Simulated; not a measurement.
Problem. The radium ion Ra2+, [Rn]. Method: non-relativistic Kohn-Sham, LDA (Slater exchange, Perdew-Wang correlation), spin-polarised, spherical densities, point nucleus; computed with a radial shooting solver on a logarithmic mesh with Libxc functionals. Every spin shell is full or empty, so the densities are truly spherical. Functionals are evaluated on that one density, not self-consistently. Rank these orbital-free kinetic functionals by their error against the exact value of the orbitals, and give that value: Thomas-Fermi, von Weizsacker, TF + vW, TF + vW/9, TF + vW/5, APBEK, revAPBEK, Perdew 92, Thakkar, Pearson, LKT, PG1, DePristo-Kress, Ernzerhof.

Solution. Exact: 23081.4 hartree. From best to worst, with 100 (|E| - |E exact|)/|E exact| (equal figures are ties): APBEK +0.06, revAPBEK +0.19, DePristo-Kress -0.19, Ernzerhof -0.46, Perdew 92 -0.65, TF + vW/9 -0.66, Thakkar -0.79, Pearson -0.80, TF + vW/5 +2.39, Thomas-Fermi -4.46, PG1 +11.95, LKT +15.35, TF + vW +29.80, von Weizsacker -65.74.

Time and hardware: the calculation behind this took 0.42 s of wall time on one thread (processor not recorded).
